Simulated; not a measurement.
The gradient vanishes at this geometry of tellurium hexafluoride.

```xyz
7

F     -0.4297    -1.2710    -1.2561
Te     0.0000     0.0000     0.0000
F      1.7819    -0.2080    -0.3991
F      0.1339    -1.3110     1.2811
F     -0.1339     1.3111    -1.2809
F      0.4297     1.2711     1.2560
F     -1.7819     0.2079     0.3992
```
Charge 0, spin multiplicity 1.

### Question
Minimum or saddle, according to r2SCAN/def2-TZVP with def2 ECPs, unrestricted?

### Answer
Minimum. Modes (cm⁻¹): 193, 193, 193, 300, 300, 300 (the lowest ones). No other multiplicity that converged ends lower. At this point <S²> = 0.00. Spin–orbit coupling is left out, which matters for heavy atoms.
